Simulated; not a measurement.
Reactions of CH6F2OSSi2, SMILES `CO[SiH2]S[SiH](F)F`.

Program: an electronic-structure code. Geometries: PBE0-D4/def2-TZVP. ΔE: electronic, gas phase. CBS: MP2 limit from def2 TZ/QZ plus the TZ coupled-cluster correction, frozen cores. This one scheme is used for every species. Functionals use def2-TZVPP. One conformer a species, not always the lowest.

```json
{"reaction": "`CO[SiH2]S[SiH](F)F` + `CC(=O)O` → `CC(=O)O[SiH](F)F` + `CO[SiH2]S`", "MP2/CBS(def2) (kcal/mol)": "-5.9", "PBE0-D4 (kcal/mol)": "-4.0"}
{"reaction": "`CO[SiH2]S[SiH](F)F` + `[SiH3]S` → `CO[SiH2]S[SiH3]` + `F[SiH](F)S`", "MP2/CBS(def2) (kcal/mol)": "-0.9", "PBE0-D4 (kcal/mol)": "-0.8"}
{"reaction": "`CO[SiH2]S[SiH](F)F` + `S[SiH2]Cl` → `CO[SiH2]S[SiH2]Cl` + `F[SiH](F)S`", "MP2/CBS(def2) (kcal/mol)": "-0.1", "PBE0-D4 (kcal/mol)": "0.1"}
{"reaction": "`CO[SiH2]S[SiH](F)F` + `C=C=N` → `C=C=N[SiH](F)F` + `CO[SiH2]S`", "MP2/CBS(def2) (kcal/mol)": "-1.0", "PBE0-D4 (kcal/mol)": "0.4"}
{"reaction": "`CO[SiH2]S[SiH](F)F` + BH₃ → `B[SiH2]OC` + `F[SiH](F)S`", "MP2/CBS(def2) (kcal/mol)": "25.7", "PBE0-D4 (kcal/mol)": "21.4"}
{"reaction": "`CO[SiH2]S[SiH](F)F` + `BN` → `BN[SiH](F)F` + `CO[SiH2]S`", "MP2/CBS(def2) (kcal/mol)": "2.8", "PBE0-D4 (kcal/mol)": "4.1"}
{"reaction": "`CO[SiH2]S[SiH](F)F` + `O[SiH](O)O` → `O[SiH](O)O[SiH](F)F` + `CO[SiH2]S`", "MP2/CBS(def2) (kcal/mol)": "-15.2", "PBE0-D4 (kcal/mol)": "-13.8"}
{"reaction": "`CO[SiH2]S[SiH](F)F` + H₂ → `CO[SiH3]` + `F[SiH](F)S`", "MP2/CBS(def2) (kcal/mol)": "16.2", "PBE0-D4 (kcal/mol)": "14.1"}
{"reaction": "`CO[SiH2]S[SiH](F)F` + NH₃ → `N[SiH](F)F` + `CO[SiH2]S`", "MP2/CBS(def2) (kcal/mol)": "0.3", "PBE0-D4 (kcal/mol)": "0.8"}
```

Give the CCSD(T)/CBS values in the same order. (Best estimate.)

The calculation gave: -7.0, -0.8, 0.1, -0.9, 22.7, 1.9, -16.3, 13.7, -0.5 kcal/mol.

Largest T1 diagnostic: 0.015, for `C=C=N`.

Wall-clock times of runs on species here (2 to 13 atoms): PBE0-D4/def2-TZVPP single point (21 runs), 0.05 to 4.9 s each on 2 to 4 threads, plus one NVIDIA H100 GPU for 4 of the runs; PBE0-D4/def2-TZVP vibrational analysis (19 runs), 0.15 s to 3.7 min each on 2 to 4 threads, plus one NVIDIA H100 GPU for 3 of the runs. They ran on various AMD EPYC, Arm Neoverse and Intel Xeon processors (where recorded). Some hosts and some GPUs were shared, so the times are rough. The program was a development build.
